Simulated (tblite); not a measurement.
C8H11 (doublet state).
Geometry (GFN2-xTB, Å), atoms numbered from 1 in this order:
```xyz
19
C8H11 angstrom
C     -0.2190    2.4297   -1.5584
C     -0.5366    1.5425   -0.6669
C     -0.8255    0.6699    0.2491
C     -1.9311   -0.3372    0.1285
C     -0.0093    0.5966    1.5392
C      0.8924   -0.5422    1.5288
C      1.5096   -1.4337    0.8235
C      1.4740   -1.6197   -0.6828
H      0.5010    2.2231   -2.3356
H     -0.6693    3.4103   -1.5738
H     -2.3905   -0.2950   -0.8560
H     -1.5384   -1.3391    0.2969
H     -2.6965   -0.1432    0.8810
H     -0.7071    0.5104    2.3797
H      0.5699    1.5156    1.6671
H      2.1475   -2.1588    1.3228
H      0.8584   -0.8577   -1.1509
H      1.0743   -2.6051   -0.9205
H      2.4864   -1.5570   -1.0790
```

Computed values, GFN2-xTB/tblite, gas phase, harmonic and unscaled. Errors from tens to a few hundred cm⁻¹ against measured bands are possible. One conformer, not necessarily the lowest. Open shells enter through the occupations alone, without spin polarisation, and single modes of such species can be off by tens of per cent.

Harmonic wavenumbers (cm⁻¹): 48.7, 60.1, 103.6, 141.5, 150.2, 152.4, 207.8, 266.0, 315.7, 345.9, 435.2, 526.7, 545.8, 610.2, 737.9, 777.9, 846.9, 865.8, 917.6, 967.2, 991.8, 1007.5, 1021.5, 1039.8, 1045.6, 1138.8, 1151.6, 1251.6, 1269.2, 1320.4, 1370.3, 1395.5, 1433.5, 1451.7, 1475.9, 1480.4, 1482.1, 1490.4, 1823.2, 2070.4, 2910.6, 2952.7, 2961.4, 2991.5, 2998.5, 3011.2, 3017.5, 3042.7, 3060.1, 3061.7, 3065.3.

A = 2658, B = 1394, C = 1238 MHz; mass 107.086 u (most abundant isotopes); point group C1, symmetry number 1; spin multiplicity 2.

What is the zero-point energy?

½Σν̃ = 34404 cm⁻¹ = 98.36 kcal/mol.

Entropy at 400 K, 1 bar (ideal gas, RRHO, classical rotation)?

Translation 41.41, rotation 29.52, vibration 41.39, spin (R ln 2) 1.38: S = 113.7 cal/(mol K).

And Cp and H(400 K) − H(0)?

Cp = 47.30 cal/(mol K), of which vibrations give 39.36 (their classical limit is 51 R = 101.3); H(400 K) − H(0) = 11.51 kcal/mol without the zero-point energy, 8.33 from vibrations.

How do the functions run with temperature in this model?

| T (K) | S (cal/(mol K)) | Cp (cal/(mol K)) | H − H(0) (kcal/mol) | G − H(0) (kcal/mol) | ln q(vib) |
| --- | --- | --- | --- | --- | --- |
| 50 | 59.3 | 14.0 | 0.52 | -2.45 | 0.58 |
| 100 | 71.1 | 20.3 | 1.38 | -5.72 | 1.96 |
| 298.15 | 101.2 | 38.1 | 7.16 | -23.01 | 7.64 |
| 373.15 | 110.5 | 44.9 | 10.27 | -30.96 | 9.64 |
| 500 | 125.1 | 55.3 | 16.65 | -45.91 | 12.93 |
| 750 | 150.6 | 70.5 | 32.51 | -80.47 | 19.10 |
| 1000 | 172.4 | 80.7 | 51.49 | -120.93 | 24.80 |

q(vib) and H(0) count from the zero-point level.

What must be added to the electronic energy to get the Gibbs energy at 400 K and 1 bar?

ZPE + [H(400 K) − H(0)] − T·S = 98.36 + 11.51 − 45.48 = 64.39 kcal/mol.

Which modes carry the vibrational entropy at 400 K?

48.7 cm⁻¹: 5.45; 60.1 cm⁻¹: 5.03; 103.6 cm⁻¹: 3.96; 141.5 cm⁻¹: 3.35; 150.2 cm⁻¹: 3.23; 152.4 cm⁻¹: 3.21 cal/(mol K); the other 45 give 17.15 together.

Blend soft modes into free rotors: weight 1/[1 + (100 cm⁻¹/ν̃)⁴] for the oscillator and the rest for a rotor with moment μB/(μ + B), μ = h/(8π²ν), B = 10⁻⁴⁴ kg m². What vibrational entropy results?

38.00 cal/(mol K) in place of 41.39, which changes −T·S at 400 K by +1.36 kcal/mol.

Hindered rotation and anharmonicity are outside this model. Other conformers, if any are populated, would add a mixing term that is left out. The structure is chiral; the term R ln 2 for an equal mix with its mirror image is left out.

Time and hardware: the GFN2-xTB harmonic vibrations run behind this (19 atoms in its input) took 0.49 s (wall time) on one thread of Arm Neoverse V2. The host was shared, so the time is rough.
